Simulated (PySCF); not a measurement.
**sodium bromide: calculation against experiment**

**Experimental background.**

From Liu, Meijer, Perez-Rios, Phys. Chem. Chem. Phys. 22 (2020) 24191, for the gas: dipole moment 9.1183 D.

The results are set against them at the end.

Compound: sodium bromide, NaBr.
Atom-mapped SMILES: `[Na:1][Br:2]`

Geometry (PBE0-D3(BJ)/def2-TZVP, Å), atoms numbered from 1 in this order:
```
atom  x, y, z in Å
Na1    0.707   -0.831    0.641
Br2   -0.689    0.802   -0.653
```

The PySCF runs (gas phase, on this PBE0-D3(BJ)/def2-TZVP geometry; no spin–orbit coupling):

```
                              level                                                                                                                            job  basis functions  wall time
PBE0-D3(BJ)/def2-TZVP, grid level 2                                                                   geometry optimisation from a GFN2-xTB start shaken at random               80       16 s
                     B97-2/pcSseg-2                                                                                                                     shieldings               91      3.5 s
                       KT3/pcSseg-2                                                                                                                     shieldings               91      5.2 s
                      PBE0/pcSseg-2                                                     shieldings, charges and field gradients, density and orbital grids written               91      7.8 s
                   wB97X-D/pcSseg-2                                                                                                                     shieldings               91      4.8 s
              CAM-B3LYP/aug-cc-pVTZ                                                             10 singlets by full TDDFT, 4 Tamm–Dancoff triplets, polarisability              109      7.0 s
                   PBE0/aug-cc-pVTZ  10 singlets by full TDDFT, 4 Tamm–Dancoff triplets, polarisability, dynamic polarisability, density and orbital grids written              109      9.0 s
                wB97X-D/aug-cc-pVTZ                                                  10 singlets by full TDDFT, 4 Tamm–Dancoff triplets, polarisability, ΔSCF ions              109       19 s
```

Hardware: one thread, Arm Neoverse N1 (aarch64), no GPU, on a shared host.

**Comparison with experiment**

**Dipole moment.** Measured: 9.1183 D (Liu, Meijer, Perez-Rios, Phys. Chem. Chem. Phys. 22 (2020) 24191).

```tsv
level	computed (D)	computed − measured (D)	% (from the printed values)
PBE0-D3(BJ)/def2-TZVP	8.874	-0.244	-3
B97-2/pcSseg-2	9.040	-0.078	-1
KT3/pcSseg-2	8.503	-0.615	-7
PBE0/pcSseg-2	8.987	-0.131	-1
wB97X-D/pcSseg-2	9.319	+0.201	+2
CAM-B3LYP/aug-cc-pVTZ	9.025	-0.093	-1
PBE0/aug-cc-pVTZ	8.985	-0.133	-1
wB97X-D/aug-cc-pVTZ	9.291	+0.173	+2
```

Closest is B97-2/pcSseg-2 (-0.078 D), furthest KT3/pcSseg-2 (-0.615 D); one molecule doesn't rank methods. The computed dipoles belong to one fixed geometry; measured ones are averaged over vibrations unless marked μe. Magnitudes are compared, not signs.

The geometry is computed, not the measured one. Where a level misses, the cause wasn't examined.
